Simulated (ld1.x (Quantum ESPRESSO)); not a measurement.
**Logarithmic derivatives: Es, PAW**

```
Element                 : einsteinium (Es)
Generator               : ld1.x (Quantum ESPRESSO) 7.5
Type                    : PAW
Functional              : LDA (PZ)
Relativity              : scalar-relativistic
Frozen core             : [Xe] 4f14 5d10
Valence charge          : 21
Reference configuration : 5f11 6s2 6p6 6d0 7s2 7p0
Partial waves           : 6s (bound): rcut 1.95, rcutus 2.40 bohr; 7s (bound): rcut 1.95, rcutus 2.40 bohr; 6p (bound): rcut 2.15, rcutus 2.70 bohr; 7p (bound, empty): rcut 2.15, rcutus 2.70 bohr; 6d (bound, empty): rcut 2.50, rcutus 2.75 bohr; 6d channel at 2.8 Ry: rcut 2.50, rcutus 2.75 bohr; 5f (bound): rcut 1.20, rcutus 1.50 bohr; 5f channel at 0.4 Ry: rcut 1.20, rcutus 1.50 bohr
Local potential         : all-electron potential smoothed inside 2.50 bohr (lloc = -1)
Core correction         : a·sin(br)/r model core inside 1.55 bohr
Augmentation charge     : BESSEL, radius 0.90 bohr
```

The phase is arctan(r·u′/u) with u = r·R(r), unwrapped; energies in Ry, scanned from -6 to 5 Ry. A pole is an energy at which the radial function vanishes at the test radius. The pseudo phase is shifted by a multiple of π to meet the all-electron one at the reference energy, and phase errors are pseudo minus all-electron; the curves can meet again beyond the range given. Levels narrower than the energy grid can be missing from the lists of poles.

For each channel, where are the poles, and over which energies does the pseudopotential scatter like the atom?

```tsv
channel	radius (bohr)	reference energy (Ry)	poles, all-electron	poles, pseudo	unbroken range about the reference energy with phases within 0.05 rad	phase error 1 Ry above the reference energy (rad)
s	3.00	-0.31	-4.27, 1.99	-4.27, 2.00	below 4.7	+0.000
p	3.00	-0.07	-1.66, 3.89	-1.66, -0.51, 2.38	-0.4 to 0.4	-0.672
d	3.00	-0.06	0.92	0.92	the whole range	+0.002
f	3.00	-0.34	-0.29, 3.88	-0.29, 3.91	the whole range	-0.000
```

The ghost test of this file was not conclusive. Its overlap operator is not positive definite in a basis up to 400 Ry (lowest eigenvalue s -0.03, p -2.28, d -0.42), so the file is unfit for use: the generalised eigenproblem breaks down once the basis is large enough, and its test numbers describe a broken file.

Phases in the f channel:

| E (Ry) | all-electron | pseudo |
| --- | --- | --- |
| -6.00 | 1.441 | 1.441 |
| -5.48 | 1.436 | 1.436 |
| -4.96 | 1.430 | 1.430 |
| -4.44 | 1.423 | 1.423 |
| -3.92 | 1.415 | 1.415 |
| -3.40 | 1.405 | 1.405 |
| -2.88 | 1.393 | 1.393 |
| -2.36 | 1.378 | 1.378 |
| -1.84 | 1.358 | 1.358 |
| -1.32 | 1.329 | 1.329 |
| -0.80 | 1.271 | 1.271 |
| -0.28 | -1.615 | -1.615 |
| 0.24 | -1.884 | -1.884 |
| 0.76 | -2.029 | -2.029 |
| 1.28 | -2.376 | -2.376 |
| 1.80 | -3.497 | -3.494 |
| 2.32 | -4.299 | -4.297 |
| 2.84 | -4.536 | -4.535 |
| 3.36 | -4.644 | -4.642 |
| 3.88 | -4.712 | -4.709 |
| 4.40 | -4.767 | -4.762 |
| 4.92 | -4.823 | -4.814 |

Run time: the calculation behind this took 3.2 s of wall time on one thread (processor not recorded).
